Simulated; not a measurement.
Task: Name a neutral molecule of B, C, F, Si and H with HOMO–LUMO gap (B3LYP/def2-TZVPP) between 6.95 and 7.25 eV and HOMO–LUMO gap (PBE0/def2-TZVPP) between 7.40 and 7.70 eV (PBE0-D4/def2-TZVP geometry).

Result: `BC[SiH](C)F` (7.02 eV, 7.47 eV); `BC[SiH2]F` (7.13 eV, 7.58 eV); `FC1=CB1[SiH3]` (7.14 eV, 7.53 eV); `CC([SiH3])BF` (7.19 eV, 7.61 eV). Other molecules can fit too; these were computed, each in one conformer that needn't be the lowest.

B3LYP here is the variant with VWN-RPA as its local correlation; programs differ in this.

Wall times of runs on species here: PBE0-D4/def2-TZVP vibrational analysis (3 runs), 1.7 to 2.9 min each. They ran on 2 to 4 threads of various Arm Neoverse and Intel Xeon processors. Shared hosts; development build.
